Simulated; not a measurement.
The gradient vanishes at this geometry of SiH2F.

```xyz
4

Si    -0.0886     0.0000     0.0000
H     -0.7207     0.0000     1.3307
H     -0.7207     0.0000    -1.3307
F      1.5299     0.0000     0.0000
```
Charge 0, spin multiplicity 2.

**Question.** Minimum or saddle, according to PBE-D3(BJ)/def2-TZVP, unrestricted as run?

**Answer.** First-order saddle, 906i cm⁻¹. Vibrational wavenumbers (cm⁻¹): 906i, 622, 832, 891, 2252, 2308. The lowest imaginary mode moves mainly H2, H3. Stepping along it and relaxing lowers the energy by 50.2 kJ/mol: the bonds are kept, in a shape that is pyramidal, angles summing to 327° (that point against this one: sorted bond angles differing by up to 18°), and the point group is then Cs (minimum). The finite-difference Hessian keeps the D3 coordination weights fixed. At the final point <S²> = 0.75.
